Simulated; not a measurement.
Po, configuration [Xe] 4f13 5d10 6s2 6p5 (not the ground configuration).

Method: scalar-relativistic Kohn-Sham, PBE, spin-polarised, spherical densities, point nucleus; open shells are filled with parallel spins first (spin-orbit coupling, left out, can overturn this in heavy ions); computed with a radial shooting solver on a logarithmic mesh with Libxc functionals.

Energy parts (eV):
| part | energy |
|---|---|
| total | -603717.73 |
| kinetic | 687656.09 |
| electron-nucleus | -1509917.17 |
| Hartree | 229469.50 |
| exchange-correlation | -10926.15 |

Orbitals (lengths in bohr, moments of r in powers of bohr):
| orbital | occ. | eigenvalue (eV) | <1/r> |
|---|---|---|---|
| 1s up | 1 | -93312.56 | 105.4 |
| 1s down | 1 | -93312.54 | 105.4 |
| 2s up | 1 | -16860.65 | 24.76 |
| 2s down | 1 | -16860.60 | 24.76 |
| 2p up | 3 | -14380.66 | 21.54 |
| 2p down | 3 | -14380.62 | 21.54 |
| 3s up | 1 | -4112.732 | 9.169 |
| 3s down | 1 | -4111.801 | 9.170 |
| 3p up | 3 | -3406.976 | 8.240 |
| 3p down | 3 | -3406.014 | 8.241 |
| 3d up | 5 | -2710.255 | 7.717 |
| 3d down | 5 | -2709.514 | 7.718 |
| 4s up | 1 | -973.3616 | 3.972 |
| 4s down | 1 | -971.8796 | 3.971 |
| 4p up | 3 | -741.3903 | 3.560 |
| 4p down | 3 | -739.9810 | 3.559 |
| 4d up | 5 | -480.4004 | 3.212 |
| 4d down | 5 | -479.0258 | 3.210 |
| 4f up | 7 | -194.6001 | 2.847 |
| 4f down | 6 | -193.1517 | 2.844 |
| 5s up | 1 | -182.8282 | 1.720 |
| 5s down | 1 | -182.3415 | 1.718 |
| 5p up | 3 | -115.3593 | 1.484 |
| 5p down | 3 | -115.0119 | 1.482 |
| 5d up | 5 | -39.7971 | 1.163 |
| 5d down | 5 | -39.5283 | 1.163 |
| 6s up | 1 | -19.2927 | 0.6528 |
| 6s down | 1 | -18.7209 | 0.6550 |
| 6p up | 3 | -6.9260 | 0.4824 |
| 6p down | 2 | -6.3227 | 0.4794 |

The highest occupied level is 6p down at -6.323 eV. Spin moment in Bohr magnetons: 2.

The calculation behind this needed 0.33 s on one thread (processor not recorded).
